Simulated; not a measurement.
Isolated molecules relaxed with PBE0-D4/def2-TZVP; ΔE leaves out vibrations. CCSD(T)/CBS is the MP2 limit (def2-TZVPP, def2-QZVPP) plus CCSD(T) − MP2 in def2-TZVPP, frozen cores. This one scheme is used for every species. Functionals use def2-TZVPP. B3LYP here is the variant with VWN-RPA as its local correlation; programs differ in this. Each species was taken in one conformer, which may not be the lowest.

Consider the ligand exchange at a B–C bond: `BCB(O)F` + `[SiH3]S` → `OB(F)S[SiH3]` + `BC`.

Problem. Is it downhill or uphill in electronic energy at CCSD(T)/CBS, and by how much? (Best estimate.)

Solution. Computed: Downhill: ΔE = -0.45 eV.

Problem. What do these levels give: r2SCAN-D4, PBE0-D4, B3LYP-D4, ωB97M-V, B2PLYP, PBE, PBE0, HF/def2-TZVPP, MP2/def2-TZVPP, CCSD/def2-TZVPP, HF/def2-QZVPP, MP2/def2-QZVPP? (Best estimate.)

Solution. The program gave: r2SCAN-D4 -0.48, PBE0-D4 -0.47, B3LYP-D4 -0.48, ωB97M-V -0.45, B2PLYP -0.47, PBE -0.45, PBE0 -0.45, HF/def2-TZVPP -0.46, MP2/def2-TZVPP -0.49, CCSD/def2-TZVPP -0.43, HF/def2-QZVPP -0.45, MP2/def2-QZVPP -0.49 eV.

Largest T1 diagnostic among the species: 0.013.

The D4 term adds −0.03 eV with B3LYP and −0.02 eV with PBE0; it sums over pairs of atoms, weighted by their polarisabilities, and B3LYP, whose exchange is more repulsive, gets the larger term.

Wall-clock times of runs on species here (6 to 10 atoms): PBE0-D4/def2-TZVPP single point (4 runs), 1.3 to 2.4 s each; CCSD(T)/def2-TZVPP single point (4 runs), 7 to 84 s each. They ran on 2 to 4 threads of Arm Neoverse V2 or Intel Xeon Platinum 8581C (where recorded). Some hosts were shared, so the times are rough. The program was a development build.
